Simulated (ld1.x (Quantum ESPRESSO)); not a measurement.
The numbers below are computed, except where a source is named.
**Pseudopotentials across the periodic table**

Generated with ld1.x 7.5 (TM, RRKJ, ultrasoft, PAW), atompaw 4.2 or ONCVPSP 4.0.1. The cutoff is in Ry: for ld1.x and atompaw files where the sum of valence levels is converged to 10 mRy in a Bessel basis, for ONCV files where the hardest occupied wave has 1 mHa per electron of residual kinetic energy. The error is the largest all-electron minus pseudo excitation energy over each file’s own four to seven test configurations (ionisations up to +4, promotions, holes and added fractions of an electron), all of which were solved. The labels leave out finer settings (local radius, basis sizes, second energies), which also bear on the numbers. Spin-polarised tests are not counted. The rows are a selection from randomly drawn settings: files with unsolved tests, undetermined cutoffs or missed reference levels are left out.

```tsv
element	potential	cutoff (Ry)	largest error (meV)	bound ghosts
Si	TM, LDA (PZ), scalar-relativistic, rc 1.75/1.90/2.00 (spd), local smoothed, core correction no, reference 3s2 3p0	18	+101	none
Sb	TM semilocal, PBE, scalar-relativistic, rc 1.80/1.70/1.80 (spd), local s, core correction yes, reference 5s1.75 5p3.25	40	-137	none
Xe	TM semilocal, PBE, scalar-relativistic, rc 1.28/2.05/1.15 (spd), local p, core correction no, reference 4d10 5s2 5p6	140	+87	none
Rn	TM, PBE, scalar-relativistic, rc 1.45/2.10/1.45/2.00 (spdf), local s, core correction no, reference 5d10 6s2 6p6	70	-191	none
```

(1) Fill in the row for Rb: TM, LDA (PZ), scalar-relativistic, rc 2.20/1.75/4.20 (spd), local smoothed, core correction yes, reference 4s2 4p6 4d1 5s0 5p0.

(2) Fill in the row for Ga: TM, PBE, scalar-relativistic, rc 1.85/2.25/1.40 (spd), local smoothed, core correction yes, reference 3d10 4s1 4p2.

Results:

(1) cutoff 35 Ry, largest error +436 meV, bound ghosts: none.

(2) cutoff 160 Ry, largest error -277 meV, bound ghosts: none.

Run times: 6 timed runs behind this needed 0.84 to 2 s of wall time each (median 1.3 s), on one thread (processor not recorded).
